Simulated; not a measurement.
Values are calculated unless marked as measured or tabulated.
The curium ion Cm4+, 92 electrons, occupied as [Xe] 4f14 5d10 5f6 6s1.75 6p6 7p0.25 (fractional occupations, a model configuration). Code: a radial shooting solver on a logarithmic mesh with Libxc functionals. Model: Dirac Kohn-Sham, PBEsol, spin-unpolarised, spherical densities, point nucleus; open shells fill j = l - 1/2 first.

Radial electron density D(r) = 4 pi r^2 rho(r):

| r (bohr) | D(r) (e/bohr) |
|---|---|
| 0.001349 | 42.32 |
| 0.001583 | 50.80 |
| 0.001858 | 60.51 |
| 0.00218 | 71.40 |
| 0.002538 | 82.75 |
| 0.002979 | 95.47 |
| 0.003495 | 108.6 |
| 0.004102 | 121.4 |
| 0.004775 | 132.6 |
| 0.005604 | 142.5 |
| 0.006576 | 149.4 |
| 0.007717 | 152.7 |
| 0.008984 | 152.0 |
| 0.01054 | 147.8 |
| 0.01237 | 141.5 |
| 0.01452 | 135.5 |
| 0.0169 | 132.9 |
| 0.01983 | 136.2 |
| 0.02328 | 146.5 |
| 0.02731 | 162.2 |
| 0.0318 | 177.4 |
| 0.03732 | 187.0 |
| 0.04379 | 185.3 |
| 0.05139 | 172.9 |
| 0.05983 | 158.7 |
| 0.07021 | 152.3 |
| 0.08239 | 160.7 |
| 0.09668 | 177.1 |
| 0.1126 | 184.1 |
| 0.1321 | 170.3 |
| 0.155 | 140.9 |
| 0.1819 | 118.8 |
| 0.2118 | 119.0 |
| 0.2485 | 132.0 |
| 0.2916 | 132.9 |
| 0.3422 | 109.9 |
| 0.3984 | 78.34 |
| 0.4675 | 54.77 |
| 0.5486 | 46.56 |
| 0.6438 | 43.97 |
| 0.7495 | 38.44 |
| 0.8796 | 29.49 |
| 1.032 | 21.48 |
| 1.211 | 16.02 |
| 1.41 | 12.10 |
| 1.655 | 8.218 |
| 1.942 | 4.711 |
| 2.279 | 2.204 |
| 2.653 | 0.9044 |
| 3.113 | 0.3305 |
| 3.653 | 0.1315 |
| 4.287 | 0.05468 |
| 4.991 | 0.02022 |
| 5.857 | 0.005043 |
| 6.873 | 0.0008003 |

D(r) has 4 maxima, at r = 0.00810, 0.0395, 0.111, 0.271 bohr, and minima at 0.0170, 0.0696, 0.195 bohr, inside which lie 2.10, 10.85, 30.23 electrons.

Time and hardware: the run behind this took 0.3 s on one thread (processor not recorded).
